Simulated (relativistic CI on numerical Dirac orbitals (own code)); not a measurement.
# Radial parameters of Md93+

Method of calculation: Dirac-Coulomb-Breit CI, separate exchange-only KLI orbitals for each configuration, model QED, unscaled Slater integrals (own radial code, finite nucleus).

Slater integrals F^k, G^k are unscaled and averaged over j, outside the closed core 1s2; ζ comes from projecting the Hamiltonian with its Breit term on Σ l·s of the shell.

- 2s2 2p4: F^2(2p,2p) = 2.0041e+06, ζ(2p) = 3.4166e+07 cm⁻¹; <r>(2p) = 0.04516, <r^2>(2p) = 0.002542 (bohr units).
- 2s 2p5: G^1(2s,2p) = 2.2755e+06, ζ(2p) = 3.415e+07 cm⁻¹; <r>(2s) = 0.0477, <r^2>(2s) = 0.002765, <r>(2p) = 0.04519, <r^2>(2p) = 0.002544 (bohr units).
- 2s2 2p3 3s: F^2(2p,2p) = 2.0122e+06, ζ(2p) = 3.445e+07, G^1(2p,3s) = 237100 cm⁻¹; <r>(2p) = 0.04499, <r^2>(2p) = 0.002522, <r>(3s) = 0.1162, <r^2>(3s) = 0.01559 (bohr units).

Averages of the first 10 configurations, taken without configuration mixing, which lowers the lowest level and can move excited configurations by several eV; other configurations of the list can lie among them:

| Configuration | Parity | States | Average energy above the lowest level (eV) |
| --- | --- | --- | --- |
| 2s2 2p4 | even | 15 | 4244.4 |
| 2s 2p5 | odd | 12 | 9189.6 |
| 2p6 | even | 1 | 14231.0 |
| 2s2 2p3 3s | odd | 40 | 22155.1 |
| 2s2 2p3 3p | even | 120 | 23591.1 |
| 2s2 2p3 3d | odd | 200 | 24619.7 |
| 2p5 3s | odd | 12 | 32063.9 |
| 2p5 3p | even | 36 | 33477.1 |
| 2p5 3d | odd | 60 | 34507.8 |
| 2s 2p4 3s | even | 60 | 27061.2 |

Run time: the run behind this took 0.66 s (wall time) on one thread (processor not recorded).
